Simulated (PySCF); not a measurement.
Compound: 4-fluorophenylboronic acid, C6H6BFO2.
Cartesian coordinates in Å at the PBE0-D3(BJ)/def2-SVP level; atoms count from 1:
```
atom  x, y, z in Å
O1    -2.4476    1.2544   -0.1437
B2    -1.8420    0.0524    0.0898
O3    -2.5184   -1.1022    0.3642
C4    -0.2819   -0.0048    0.0401
C5     0.4058   -1.2054    0.2748
C6     1.7954   -1.2669    0.2341
C7     2.5051   -0.1047   -0.0469
F8     3.8359   -0.1522   -0.0887
C9     1.8644    1.1059   -0.2863
C10    0.4741    1.1439   -0.2402
H11   -3.4076    1.2500   -0.1056
H12   -3.4760   -1.0273    0.3861
H13   -0.1660   -2.1105    0.4944
H14    2.3407   -2.1950    0.4153
H15    2.4622    1.9931   -0.5033
H16   -0.0440    2.0880   -0.4258
```

Method: PySCF 2.14.0, PBE0-D3(BJ)/def2-SVP geometry optimisation, gas phase.

Take the most abundant isotopes and a rigid rotor. The values belong to one conformer with, in the numbering `[OH:1][B:2]([OH:3])[c:4]1[cH:5][cH:6][c:7]([F:8])[cH:9][cH:10]1`, H–O1–B2–O3 0°, O1–B2–O3–H 0°.

(1) Give the principal moments of inertia and the rotational constants in MHz.

(2) Classify the top.

(3) What does the inertial defect say?

(4) List the rotational levels J(Ka,Kc) to J = 4 (MHz).

(5) Which lines would a microwave search look for?

(6) Estimate the classical rotational partition function at 10 K, 100 K and 200 K.

## Answers

(1) Ia = 138.01, Ib = 693.19, Ic = 831.20 u·Å²; 505379 MHz·u·Å²/I gives A = 3662, B = 729.1, C = 608.0 MHz.

(2) A near-prolate asymmetric top; Ray's κ = -0.921.

(3) Planar: Δ = Ic − Ia − Ib = 0.00 u·Å². For a rigid frame Δ = −2 Σ m c², so it vanishes when all atoms lie in the ab plane; here none is more than 0.01 Å from it.

(4) Above 0(0,0):
J = 1: 1(0,1) 1337, 1(1,1) 4270, 1(1,0) 4391
J = 2: 2(0,2) 4008, 2(1,2) 6823, 2(1,1) 7186, 2(2,1) 15984, 2(2,0) 15988
J = 3: 3(0,3) 8004, 3(1,3) 10650, 3(1,2) 11377, 3(2,2) 19996, 3(2,1) 20014, 3(3,1) 34964, 3(3,0) 34964
J = 4: 4(0,4) 13316, 4(1,4) 15749, 4(1,3) 16959, 4(2,3) 25341, 4(2,2) 25396, 4(3,2) 40320, 4(3,1) 40320, 4(4,1) 61266, 4(4,0) 61266
The levels of one J sum to (2J + 1)J(J + 1)(A + B + C)/3.

(5) The dipole components are |μa| = 3.98 D, |μb| = 0.00 D, |μc| = 0.00 D; the symmetry axis of this C2v structure is a, so μb and μc vanish by symmetry and there are no b-type or c-type lines. Some lines, for components of 0.1 D or more:

```tsv
type	branch	J(Ka,Kc)	MHz	lower level (cm⁻¹)
a	Q	2(1,1) ← 2(1,2)	363	0.228
a	Q	3(1,2) ← 3(1,3)	726	0.355
a	Q	4(1,3) ← 4(1,4)	1210	0.525
a	R	1(0,1) ← 0(0,0)	1337	0.000
a	R	2(1,2) ← 1(1,1)	2553	0.142
a	R	2(0,2) ← 1(0,1)	2670	0.045
a	R	2(1,1) ← 1(1,0)	2795	0.146
a	R	3(1,3) ← 2(1,2)	3827	0.228
a	R	3(0,3) ← 2(0,2)	3997	0.134
a	R	3(2,2) ← 2(2,1)	4011	0.533
a	R	3(2,1) ← 2(2,0)	4026	0.533
a	R	3(1,2) ← 2(1,1)	4190	0.240
a	R	4(1,4) ← 3(1,3)	5099	0.355
a	R	4(0,4) ← 3(0,3)	5312	0.267
a	R	4(2,3) ← 3(2,2)	5345	0.667
a	R	4(3,2) ← 3(3,1)	5355	1.166
a	R	4(3,1) ← 3(3,0)	5356	1.166
a	R	4(2,2) ← 3(2,1)	5382	0.668
a	R	4(1,3) ← 3(1,2)	5583	0.379
```

(6) Point group C2v, symmetry number σ = 2; q = (√π/σ)·√((kT/h)³/(ABC)), k/h = 20836.6 MHz/K: 2090 at 10 K, 66200 at 100 K, 187000 at 200 K.

Whether it is a minimum is left open (no frequencies). Constants of a rigid frame at the computed geometry: no zero-point averaging, no centrifugal distortion. Quadrupole hyperfine structure (11B) is left out.

Run time: the PBE0-D3(BJ)/def2-SVP geometry optimisation behind this (16 atoms in its input) needed 38 s of wall time on one thread of AMD EPYC 9R45, with a peak memory of 0.79 GiB. The host was shared, so the time is rough.
